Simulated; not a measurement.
Polarisability of the lawrencium ion Lr2+, [Rn] 5f14 7s1, at imaginary frequency. Method: scalar-relativistic Kohn-Sham, LB94 model potential, spin-polarised, spherical densities, finite nucleus; open shells are filled with parallel spins first (spin-orbit coupling, left out, can overturn this in heavy ions); Fermi nuclear charge, rms radius 5.95 fm (estimated from 0.836 A^(1/3) + 0.57 fm); computed with a radial shooting solver on a logarithmic mesh with Libxc functionals. Response by self-consistent Sternheimer equations with the Hartree and adiabatic LDA kernel, the relativistic mass of each level held fixed and spin-orbit coupling left out.

| w (hartree) | alpha1(iw) (bohr^3) | alpha2(iw) (bohr^5) |
|---|---|---|
| 0.00266 | 19.83 | 318.4 |
| 0.0143 | 19.80 | 309.6 |
| 0.0360 | 19.60 | 269.7 |
| 0.0697 | 19.00 | 198.2 |
| 0.118 | 17.67 | 133.6 |
| 0.186 | 15.43 | 93.45 |
| 0.280 | 12.55 | 69.35 |
| 0.413 | 9.657 | 51.97 |
| 0.605 | 7.232 | 37.37 |
| 0.892 | 5.318 | 25.17 |
| 1.35 | 3.747 | 15.77 |
| 2.12 | 2.403 | 8.970 |
| 3.59 | 1.306 | 4.321 |
| 6.94 | 0.5287 | 1.540 |
| 17.5 | 0.1209 | 0.3044 |

Static values: alpha1 = 19.83 bohr^3 (2.939 angstrom^3; uncoupled 32.24), alpha2 = 318.7 bohr^5, alpha3 = 1169 bohr^7. C6 = 138.2, C8 = 5011, triple-dipole C9 = 1742 atomic units. One-pole (London) frequency 4 C6 / (3 alpha1^2) = 0.468 hartree, against 0.878 for minus the highest occupied eigenvalue.

The run behind this took 2.6 s (wall time) on one thread (processor not recorded).
